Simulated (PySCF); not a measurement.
Compound: C3H5BF3N.
SMILES: `[BH3-][N+]#CCC(F)(F)F`

Linear response at PBE0/def2-SVPD (PySCF, frozen core in the response, non-relativistic). Geometry: PBE0-D3(BJ)/def2-SVP; no solvent, vibrations or thermal averaging.

Static isotropic polarisability: 69.74 au (10.33 Å³), principal values 53.2, 54.7, 101.3 au.

What is the polarisability at 1064 nm and at the sodium D line?

70.51 au at 1064 nm (+1.1 %), 72.37 au at 589.3 nm (+3.8 %). The rise at 589.3 nm is 3.43 times that at 1064 nm; a pure ω² law gives 3.26. The lowest singlet lies at 234 nm, shorter than both wavelengths.

What is the isotropic C6 coefficient between two such molecules, C6 = (3/π)∫α(iω)² dω?

1959 au (Eh·bohr⁶) by a ten-point quadrature over imaginary frequencies, which is 1170 eV·Å⁶ or 113 J·nm⁶/mol.

Which effective excitation energy ω̄ makes London's formula C6 = (3/4)α²ω̄ exact here?

ω̄ = 4·C6/(3α²) = 0.537 Eh = 14.6 eV. A one-pole form α(ω) = α/(1 − ω²/ω̄²) fitted to the 1064 nm value gives 11.2 eV.

What n − 1 at the D line would an ideal gas of it have at 273.15 K and 1 atm (2.6868 × 10¹⁹ cm⁻³), by n − 1 = 2π·N·α′?

18.10 × 10⁻⁴, a formal value whether or not that pressure can be reached.

What molar refraction at the D line follows from R = (4π/3)·N_A·α′, with α′ the polarisability volume?

α′ = 10.72 Å³ gives R = 27.05 cm³/mol, for isolated, non-vibrating species.

How anisotropic is the static polarisability, by Δα² = ½[(α1 − α2)² + (α2 − α3)² + (α3 − α1)²]?

Δα = 47.4 au, or 0.68 of the isotropic value.

The lowest 6 singlets have (eV, f): 5.31, 0.001; 5.54, 0.016; 5.64, 0.004; 6.60, 0.618; 6.90, 0.008; 6.96, 0.078. What share of the static polarisability do they carry in the sum over states α = Σ f/ω²?

12.35 au, 17.7 % of α; the largest term, 10.50 au, is that of the state at 6.60 eV. Their oscillator strengths add up to 0.73. Higher states carry the rest.

What three-body coefficient follows from the one-pole estimate C9 = (3/4)·α·C6?

102000 au. This is an estimate from the two numbers above, not a computed integral.

How many electrons N does the Slater–Kirkwood formula C6 = (3/4)·√N·α^(3/2) need to give this C6?

N = (4·C6/3)²/α³ = 20.1; the species has 62 electrons in all.

Cost: about 70 s of CPU time on one thread; the machine was shared, so the figure is rough. This is the whole response run at PBE0/def2-SVPD, SCF included.

The values belong to the conformer `[BH3-:1][N+:2]#[C:3][CH2:4][C:5]([F:6])([F:7])[F:8]`: C3–C4–C5–F6 179°.
